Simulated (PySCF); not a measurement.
Compound: C₂H₆O₂Si.
SMILES with atom numbers: `[O:1]=[CH:2][CH2:3][O:4][SiH3:5]` (hydrogens: H6 on C2; H7, H8 on C3; H9, H10, H11 on Si5)

Method: EOM-IP-CCSD/aug-cc-pVDZ in PySCF, restricted Hartree–Fock reference, 9 core orbitals frozen, non-relativistic, gas phase, PBE0-D3(BJ)/def2-SVP geometry.

The vertical ionisation energies are 10.09, 10.93, 12.04, 12.98, 13.38, 14.01, 15.28, 16.00 eV.

Q: Which Hartree–Fock orbital leads each hole, and what is its Koopmans value −ε?

A: 
```tsv
leading hole (HF orbital)	Koopmans (eV)	EOM-IP-CCSD (eV)	change (eV)	one-hole share
HOMO	11.60	10.09	-1.51	0.95
HOMO-1	12.35	10.93	-1.42	0.95
HOMO-2	13.17	12.04	-1.13	0.95
HOMO-3	13.66	12.98	-0.68	0.95
HOMO-4	14.81	13.38	-1.43	0.94
HOMO-5	14.95	14.01	-0.94	0.94
HOMO-6	16.85	15.28	-1.57	0.94
HOMO-7	17.92	16.00	-1.92	0.93
```

Q: Does the order of the lines follow the orbital energies?

A: Yes, no two lines change places. The corrections run from -1.92 to -0.68 eV, with a mean of -1.33 eV over the 8 lines; no line lies above its Koopmans value. Koopmans values leave out both the relaxation of the orbitals and the change in correlation energy.

Q: At what kinetic energies would He II light (40.81 eV) eject these electrons?

A: 30.72 eV (HOMO), 29.88 eV (HOMO-1), 28.77 eV (HOMO-2), 27.83 eV (HOMO-3), 27.43 eV (HOMO-4), 26.80 eV (HOMO-5), 25.53 eV (HOMO-6), 24.81 eV (HOMO-7).

One root was sought for each valence orbital with −ε under 21 eV, eight at most, so deeper holes and satellites are missing; no vibrational structure.

The run took 8.3 min of wall time on one thread, Arm Neoverse V2, no GPU (shared host).

Conformer computed: `[O:1]=[CH:2][CH2:3][O:4][SiH3:5]`: O1–C2–C3–O4 180°, C2–C3–O4–Si5 -178°.

One conformer stands for the species.
